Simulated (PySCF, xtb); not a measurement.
aniline (C6H7N), SMILES Nc1ccccc1.

The structure is a stationary point at PBE-D3(BJ)/def2-SVP. One conformer was computed; it need not be the lowest.

Method: IEF-PCM-ωB97X/def2-SVP (PySCF).

The values are the electrostatic part of the solvation free energy, E(continuum) − E(gas) at the gas-phase geometry, in a cavity of scaled van der Waals radii (PySCF's table); cavitation and dispersion terms are not included. In vacuum the orbital gap is 10.05 eV. The dipole moment in vacuum is 1.81 D.

| solvent | ε | ΔG(elec) (kcal/mol) | dipole (D) | gap (eV) |
|---|---|---|---|---|
| water | 78.36 | -6.2 | 2.39 | 9.97 |
| ethanol | 24.85 | -5.9 | 2.36 | 9.97 |
| dichloromethane | 8.93 | -5.2 | 2.30 | 9.98 |

For comparison, GFN2-xTB/ALPB(water) (xtb, at the GFN2-xTB geometry, all terms of that model) gives -3.5 kcal/mol.
